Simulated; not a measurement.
Reactions of CH8AlNSi (`[NH2][AlH][CH2][SiH3]`).

Computed with an electronic-structure code on PBE0-D4/def2-TZVP structures; ΔE is electronic, products minus reactants. CBS: MP2 limit from def2 TZ/QZ plus the TZ coupled-cluster correction, frozen cores. This one scheme is used for every species. For Br, Ge outer-core shells are correlated without core-valence functions, which leaves a few kJ/mol of doubt a bond. Scalar relativity is left out up to krypton. One conformer a species, not always the lowest. Close contacts that the SMILES don't draw, and that count in the energies: Cl···Al 2.48 Å in `[SiH3][CH2][AlH][CH2]Cl`.

| reaction | CCSD(T)/CBS(def2) (eV) |
| --- | --- |
| `[NH2][AlH][CH2][SiH3]` + `C=O` → `[NH2][AlH][CH]=O` + `C[SiH3]` | 0.30 |
| `[NH2][AlH][CH2][SiH3]` + `O[SiH2][SiH3]` → `[NH2][AlH][O][SiH2][SiH3]` + `C[SiH3]` | ? |
| `[NH2][AlH][CH2][SiH3]` + `CBN` → `CBNC[SiH3]` + `[NH2][AlH2]` | 1.05 |
| `[NH2][AlH][CH2][SiH3]` + `CCl` → `[SiH3][CH2][AlH][CH2]Cl` + NH₃ | 0.92 |
| `[NH2][AlH][CH2][SiH3]` + `B[SiH2]Br` → `[NH2][AlH][Br]` + `B[SiH2]C[SiH3]` | -0.66 |
| `[NH2][AlH][CH2][SiH3]` + `F[SiH2]O[SiH2][SiH3]` → `[NH2][AlH][O][SiH2][SiH3]` + `F[SiH2]C[SiH3]` | ? |
| `[NH2][AlH][CH2][SiH3]` + GeH₄ → `[NH2][AlH][CH2][GeH3]` + SiH₄ | 0.13 |
| `[NH2][AlH][CH2][SiH3]` + `C[Si](O)(S)Cl` → `[NH2][AlH][CH2][SiH2]Cl` + `C[SiH](O)S` | 0.04 |
| `[NH2][AlH][CH2][SiH3]` + H₂ → `[NH2][AlH2]` + `C[SiH3]` | ? |
| `[NH2][AlH][CH2][SiH3]` + `[SiH3]N[SiH3]` → `[NH2][AlH][N]([SiH3])[SiH3]` + `C[SiH3]` | -0.96 |

(1) Fill in the missing values. (An estimate is asked.)

Largest T1 diagnostic: 0.015, for `C=O`.

## Answers

(1) Computed: `[NH2][AlH][CH2][SiH3]` + `O[SiH2][SiH3]` → `[NH2][AlH][O][SiH2][SiH3]` + `C[SiH3]`: -1.58 eV; `[NH2][AlH][CH2][SiH3]` + `F[SiH2]O[SiH2][SiH3]` → `[NH2][AlH][O][SiH2][SiH3]` + `F[SiH2]C[SiH3]`: -0.32 eV; `[NH2][AlH][CH2][SiH3]` + H₂ → `[NH2][AlH2]` + `C[SiH3]`: -0.06 eV.

Wall-clock times of runs on species here (2 to 15 atoms): PBE0-D4/def2-TZVP relaxation (26 runs), 0.15 s to 2 min each; PBE0-D4/def2-TZVP vibrational analysis (16 runs), 0.15 s to 2.8 min each. They ran on 2 to 4 threads of various AMD EPYC, Arm Neoverse and Intel Xeon processors (where recorded). Some hosts were shared, so the times are rough. The program was a development build.
